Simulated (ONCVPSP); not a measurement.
# francium (Fr): one change to an ONCV potential, before and after

```
Element                 : Fr (Z = 87)
Generator               : ONCVPSP 4.0.1
Type                    : optimised norm-conserving Vanderbilt (ONCV)
Functional              : PBEsol
Relativity              : scalar-relativistic
Frozen core             : [Xe] 4f14 5d10
Valence charge          : 9
Reference configuration : 6s2 6p6 7s1
Partial waves           : 6s+7s: rc 2.85 bohr, ncon 4, nbas 9, qcut 5.4 1/bohr, 2 projectors; 6p: rc 3.00 bohr, ncon 4, nbas 8, qcut 3.9 1/bohr, 1 projector; d scattering state at 0.1 Ha: rc 3.00 bohr, ncon 4, nbas 8, qcut 3.2 1/bohr, 1 projector
Local potential         : polynomial inside 2.75 bohr (lpopt 2, dvloc0 6 Ha)
Core correction         : Teter function, fcfact 3, rcfact 1.25
```

All-electron outer shells of the reference configuration (PBEsol, scalar-relativistic, ld1.x):

```tsv
shell	level (eV)	outermost node (bohr)	outermost maximum (bohr)
6s	-28.53	0.88	1.58
6p	-12.24	1.01	1.93
7s	-2.17	2.12	4.58
```

Change: local potential polynomial inside 2.75 bohr (lpopt 2, dvloc0 3.5 Ha).

Cutoffs: the cutoffs (Ha) at which the residual kinetic energy of the hardest occupied pseudo-wave falls to 1 and 0.1 mHa per electron; they do not see the model core or the augmentation charge, which bear on the density cutoff. Errors are all-electron minus pseudo energies relative to the spin-unpolarised reference configuration.

Problem. Predict the effect on cutoff, ghosts and configuration errors.

Solution. The potential gets neither clearly harder nor softer (8.0 Ha and 9.7 Ha → 8.0 Ha and 9.7 Ha); of the 4 tests that both files solve, the error grows in 0 and shrinks in 2 by more than 15 % and 0.3 meV (median size 11.5 → 7.4 meV); neither file shows a bound ghost.

```csv
quantity,base,changed
"cutoff, loose",8.0 Ha,8.0 Ha
"cutoff, tight",9.7 Ha,9.7 Ha
bound ghosts,none,none
GHOST(+) flags under 300 eV,none,none
"error for 6s2 6p6 7s0, meV [ΔE 3.97 eV]",-0.3,-0.2
"error for 6s2 6p6 7s0.5, meV [ΔE 1.52 eV]",-0.1,-0.1
"error for 6s2 6p6 7s0 7p1, meV [ΔE 1.59 eV]",-23,-15
"error for 6s2 6p5 7s1, meV [ΔE 16.32 eV]",-57,-46
s: phases at 2.90 bohr within 0.05 rad from the reference energy up to (Ha; the scan ends near 5),3.2,3.5
p: phases at 3.04 bohr within 0.05 rad from the reference energy up to (Ha; the scan ends near 5),0.3,0.4
d: phases at 3.04 bohr within 0.05 rad from the reference energy up to (Ha; the scan ends near 5),1.5,1.6
"rms error of d²Exc/dni dnj with the model core, mHa",1.62,1.62
```

Cost: of two timed runs behind this, the shorter took 6.4 s of wall time and the longer 6.5 s, on one thread (processor not recorded).
